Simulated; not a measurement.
The bohrium ion Bh59+, configuration [Kr] 4d10 4f2 (not the ground configuration).

Calculated with a radial shooting solver on a logarithmic mesh with Libxc functionals: scalar-relativistic Kohn-Sham, PBE, spin-polarised, spherical densities, point nucleus; open shells are filled with parallel spins first (spin-orbit coupling, left out, can overturn this in heavy ions).

Energy parts (hartree):
total: -38956.8705
kinetic: 51000.5829
electron-nucleus: -97178.4703
Hartree: 7713.4361
exchange-correlation: -492.4192

Orbitals (lengths in bohr, moments of r in powers of bohr; <r^-3> diverges for s and p1/2; r(90%) holds 90 % of the orbital's charge):
orbital	occ.	eigenvalue (hartree)	<r>	<r^-3>	r(90%)
1s up	1	-6392.460	0.01062	-	0.0201
1s down	1	-6392.460	0.01062	-	0.0201
2s up	1	-1365.244	0.04462	-	0.0704
2s down	1	-1365.238	0.04462	-	0.0704
2p up	3	-1078.594	0.04411	93500	0.0725
2p down	3	-1078.588	0.04411	93510	0.0725
3s up	1	-444.0305	0.1155	-	0.170
3s down	1	-443.8710	0.1154	-	0.170
3p up	3	-366.6134	0.1236	24570	0.185
3p down	3	-366.4278	0.1235	24600	0.185
3d up	5	-316.8893	0.1133	2299	0.175
3d down	5	-316.7435	0.1133	2301	0.175
4s up	1	-195.4414	0.2368	-	0.336
4s down	1	-195.2070	0.2369	-	0.337
4p up	3	-168.3244	0.2576	8104	0.368
4p down	3	-168.1210	0.2577	8087	0.369
4d up	5	-148.7610	0.2586	747.2	0.377
4d down	5	-148.5564	0.2588	745.4	0.377
4f up	2	-132.3903	0.2372	186.4	0.352
4f down	0	-132.1306	0.2374	186.2	0.352
5s up	0	-108.3137	0.4159	-	0.578
5s down	0	-108.2103	0.4162	-	0.578
5p up	0	-96.59658	0.4499	3424	0.627
5p down	0	-96.50875	0.4502	3417	0.627

The highest occupied level is 4f up at -3602.5 eV. The density falls to 0.001 e/bohr^3 at r = 0.76 bohr. Spin moment in Bohr magnetons: 2. Summed over all electrons, <r^2> = 1.777 bohr^2, which gives a Langevin (diamagnetic) susceptibility term of -1.41 x 10^-6 cm^3/mol.

Cost: the calculation behind this took 0.36 s (wall time) on one thread of Intel Xeon Platinum 8259CL. The host was shared, so the time is rough.
